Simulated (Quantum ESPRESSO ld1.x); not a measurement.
The numbers below are computed, except where a source is named.
Problem. Th, 90 electrons, occupied as [Rn] 6d2 7s1 7d1 (not the ground configuration). Code: ld1.x of Quantum ESPRESSO 7.5. Model: scalar-relativistic Kohn-Sham, LDA (Slater exchange, VWN5 correlation), spin-polarised, spherical densities, point nucleus; open shells are filled with parallel spins first. Some entries of the table are withheld. Estimate them.

orbital,occ.,eigenvalue (eV),<r> (bohr)
1s up,1,-109985,0.01409
1s down,1,-109985,0.01409
2s up,1,-20398.7,0.05921
2s down,1,-20398.6,0.05921
2p up,3,-17069.3,0.05488
2p down,3,-17069.3,0.05488
3s up,1,-5114.63,0.1528
3s down,1,-5114.61,0.1528
3p up,3,-4185.66,0.1566
3p down,3,-4185.64,0.1566
3d up,5,-3353.43,0.1422
3d down,5,-3353.41,0.1422
4s up,1,-1287.50,0.3318
4s down,1,-1287.46,0.3318
4p up,3,-983.863,0.3567
4p down,3,-983.827,0.3567
4d up,5,-669.621,0.3709
4d down,5,-669.580,0.3709
4f up,7,-332.935,0.3703
4f down,7,-332.893,0.3703
5s up,1,-286.603,0.6968
5s down,1,-286.500,0.6967
5p up,3,-193.790,0.7848
5p down,3,-193.684,0.7847
5d up,5,-94.2204,0.9294
5d down,5,-94.0945,0.9288
6s up,1,-49.5650,1.534
6s down,1,-49.1046,1.526
6p up,3,-26.9955,1.879
6p down,3,-26.2123,1.860
7s up,1,-7.4637,3.774
6d up,2,-6.5435,(1)
7s down,0,-6.1489,3.889
6d down,0,-5.2429,(2)
7p up,0,(3),5.167
7p down,0,(4),5.624
7d up,1,(5),10.78
7d down,0,(6),12.14

Solution. 
(1) 6d up <r> (bohr): 2.942
(2) 6d down <r> (bohr): 2.957
(3) 7p up eigenvalue (eV): -3.4626
(4) 7p down eigenvalue (eV): -2.5805
(5) 7d up eigenvalue (eV): -0.7881
(6) 7d down eigenvalue (eV): -0.5274

The run behind this took 1.6 s (wall time) on one thread (processor not recorded).
